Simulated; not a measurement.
# Isomers

Structures of CH5BFSi (charge +1), closed shell, relaxed at PBE0-D4/def2-TZVP (vibrations not checked; lower isomers may exist, and structures with a doubtful reference or unclear bonds are left out). Program: an electronic-structure code. Basis: def2-TZVPP. Cores are frozen in the correlated methods. B3LYP uses VWN-RPA correlation.

Problem. Rank them by CCSD(T) energy, lowest first, and give each one's height above the lowest. Links in brackets join atoms within 1.22 times the sum of their covalent radii (1.1 for two metals). (An estimate is asked for; the value comes from the calculation.)
A.
CH₅BFSi ([FH][BH][CH][SiH2]), total charge +1
```
9
angstrom
B 0.0910 0.6594 -0.8050
C -0.3712 -0.6060 -0.3068
F 0.1772 0.6840 -2.4263
Si -0.4975 -0.7295 1.4220
H 0.4737 1.4859 -2.8217
H 0.4443 1.7292 -0.4495
H -0.9547 -1.9537 2.1009
H -0.6333 -1.4502 -0.9380
H -0.1392 0.4220 2.2674
```
B.
CH₅BFSi ([BH2][SiH][CH2][F]), total charge +1
```
9
angstrom
B 0.2910 1.3248 -0.9313
Si 0.8167 -0.5042 -0.3254
C -0.2292 -1.4944 0.8591
F -1.3417 -0.7916 1.2149
H -0.3788 1.4303 -1.9098
H 0.6604 2.2630 -0.2983
H 2.0579 -1.1754 -0.7778
H 0.3699 -1.7495 1.7477
H -0.5078 -2.4502 0.3875
```
C.
CH₅BFSi ([CH3][B]([F])[SiH2]), total charge +1
```
9
angstrom
C 0.2508 1.0941 -0.8184
B 0.6995 -0.1655 -0.0669
F 1.9112 -0.6348 0.0123
Si -0.7091 -1.2735 1.0074
H 0.3047 1.9375 -0.1120
H 0.9365 1.3210 -1.6404
H -0.7748 1.0717 -1.1959
H -1.4633 -2.4123 0.4347
H -1.1556 -0.9382 2.3792
```

Solution. The calculation gives: C (0.00 kcal/mol), A (29.84 kcal/mol), B (60.65 kcal/mol). Heights count from the lowest.

Problem. Do PBE-D4, r2SCAN-D4, PBE0-D4, B3LYP-D4, wB97M-V, HF, MP2 give the same order? (Judge from chemistry; the calculation decides.)

Solution. By the calculation: All do.

The T1 diagnostic stays at or below 0.014.

For scale, one of the runs: CCSD(T)/def2-TZVPP, 205 basis functions, launched by `dft run in.yaml --threads 2 --pin off --events-out ev --progress --plain --max-ram 4352MiB`. The run took 3 min on 2 CPU threads of an AMD EPYC 7571 (shared host), with 2.6 GiB of host memory at its peak.
